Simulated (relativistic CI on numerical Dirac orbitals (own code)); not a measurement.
**Rg84+: sensitivity of the levels to the model**

Base calculation: Dirac-Coulomb-Breit CI, separate exchange-only KLI orbitals for each configuration, a model potential for QED, unscaled Slater integrals.

Configuration list (outside the closed core [Ne]): 3s2 3p6 3d9, 3s2 3p5 3d10, 3s 3p6 3d10, 3s2 3p6 3d8 4s, 3s2 3p6 3d8 4p, 3s2 3p6 3d8 4d, 3s2 3p4 3d10 4s, 3s2 3p5 3d9 4s, 3s2 3p6 3d8 4f, 3s2 3p6 3d7 4s2, 3s2 3p4 3d10 4p, 3s2 3p5 3d9 4p, 3s2 3p6 3d7 4s 4p, 3s2 3p4 3d10 4d, 3s2 3p6 3d7 4s 4d, 3s 3p5 3d10 4s, 3s2 3p6 3d8 5s, 3s2 3p5 3d9 4d, 3s2 3p6 3d7 4p2, 3s2 3p5 3d8 4s2, 3s2 3p5 3d9 4f, 3s2 3p6 3d8 5p, 3s2 3p6 3d7 4p 4d, 3s 3p5 3d10 4p, 3s 3p6 3d9 4s, 3s2 3p5 3d8 4s 4p, 3s2 3p6 3d8 5d, 3s2 3p6 3d8 5f, 3s2 3p6 3d8 5g, 3s2 3p6 3d7 4d2, 3s 3p5 3d10 4d, 3s2 3p5 3d8 4s 4d, 3s2 3p5 3d8 4p2, 3s2 3p4 3d9 4s2, 3s 3p6 3d9 4p, 3p6 3d10 4s. Levels of other configurations are missing.

Variants: (1) P86 correlation estimate; (2) configuration mixing switched off. Shifts of the energy above 3s2 3p6 3d9 2D_5/2, in eV, for the lowest level and the first level of each name with at least 55 % of one term (blank where a level changes its place among those of its configuration and J or its character, or is not in the variant):

```
                 Level     Base   Δ(1)   Δ(2)
    3s2 3p6 3d9 2D_5/2     0.00   0.00   0.00
    3s2 3p6 3d9 2D_3/2   457.38   0.00  -0.27
  3s2 3p5 3d10 2P°_3/2  1127.46  +0.38  +0.09
  3s2 3p5 3d10 2P°_1/2  3732.96  +0.38  +0.89
 3s2 3p6 3d8 4s 4F_9/2  3956.20  +1.49  -1.00
 3s2 3p6 3d8 4s 2F_7/2  3962.20  +1.49  -0.79
 3s2 3p6 3d8 4s 2S_1/2  4012.17  +1.49  +1.41
    3s 3p6 3d10 2S_1/2  4199.47  +0.59  +1.23
3s2 3p6 3d8 4p 2P°_1/2  4209.26  +1.55  +1.21
 3s2 3p6 3d8 4s 4F_7/2  4414.06  +1.49  -1.26
 3s2 3p6 3d8 4s 4F_5/2  4416.04  +1.49  -1.10
 3s2 3p6 3d8 4s 2G_9/2  4436.50  +1.49  -1.20
 3s2 3p6 3d8 4s 2G_7/2  4438.51  +1.49  -0.99
 3s2 3p6 3d8 4s 2P_1/2  4445.61  +1.49  -0.64
```

At this charge energies of transitions that change n are usually good to better than 1 %, and those within a shell (Δn = 0) to a few per cent.

Ionisation energy from the two ground configurations alone: base 12200.4 eV.

LS names give the leading component of a level, which can be under half, so a name can repeat, a term be missing and a line seem to break the LS rules.

Cost: 3 timed runs behind this took 8.1 to 8.4 s of wall time each, on one thread (processor not recorded).
